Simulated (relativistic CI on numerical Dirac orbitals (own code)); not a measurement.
**What each ingredient does to the levels of Rg CV**

Base calculation: Dirac-Coulomb-Breit CI, KLI orbitals optimised for each configuration, model QED, unscaled Slater integrals.

CI space (outside the closed core 1s2): 2s2 2p3, 2s 2p4, 2p5, 2s2 2p2 3s, 2s2 2p2 3p, 2s2 2p2 3d, 2p4 3s, 2s 2p3 3s, 2p4 3p, 2p4 3d, 2s2 2p2 4s, 2s 2p3 3p, 2s2 2p2 4p, 2s2 2p 3s2, 2s2 2p2 4d, 2s2 2p2 4f. Levels of other configurations are missing.

The lowest level and the first level of each name with at least 55 % of one term (blank where a level has no safe partner in the second run):

| Level | Base (eV) | Shift (eV) |
| --- | --- | --- |
| 2s2 2p3 2P°_3/2 | 0.0 | 0.0 |
| 2s2 2p3 4S°_3/2 | 10586.6 | +9.9 |
| 2s2 2p3 2D°_5/2 | 10598.5 | +9.9 |
| 2s2 2p3 2P°_1/2 | 10711.7 | +10.0 |
| 2s 2p4 4P_5/2 | 11220.5 | +77.0 |
| 2s 2p4 2S_1/2 | 11421.6 | +77.2 |
| 2s 2p4 4P_3/2 | 21893.1 | +87.2 |
| 2s 2p4 2D_5/2 | 21928.4 | +87.2 |
| 2s 2p4 2D_3/2 | 22078.5 | +87.3 |
| 2s 2p4 2P_1/2 | 22081.9 | +87.3 |
| 2p5 2P°_3/2 | 22786.8 | +153.9 |
| 2s2 2p2 3s 4P_3/2 | 29359.4 | +4.7 |
| 2s2 2p2 3s 2D_5/2 | 29368.9 | +4.6 |
| 2s2 2p2 3s 2P_1/2 | 29377.1 | +4.6 |
| 2s2 2p2 3s 2D_3/2 | 29385.3 | +4.7 |
| 2s2 2p2 3p 2F°_7/2 | 32674.8 | +25.6 |
| 2s2 2p2 3p 2D°_5/2 | 32730.4 | +25.6 |
| 2s2 2p2 3d 2G_7/2 | 32844.7 | +32.2 |
| 2s2 2p2 3d 4D_1/2 | 32854.3 | +32.3 |

At this charge energies of transitions that change n are usually good to better than 1 %, and those within a shell (Δn = 0) to a few per cent.

(1) One thing was changed in a second run, which moved the levels as shown. Which?
A. configuration mixing switched off
B. QED terms removed
C. Breit term removed

Answers

(1) B. QED terms removed. QED shifts follow the density of s (and p1/2) electrons at the nucleus, so configurations move by their count of such electrons; where none moves, the smaller shifts of p3/2 electrons and of j = l + 1/2 against j = l − 1/2 set the pattern.

LS names give the leading component of a level, which can be under half, so a name can repeat, a term be missing and a line seem to break the LS rules.

Of two timed runs behind this, the shorter took 0.32 s of wall time and the longer 0.73 s, on one thread (processor not recorded).
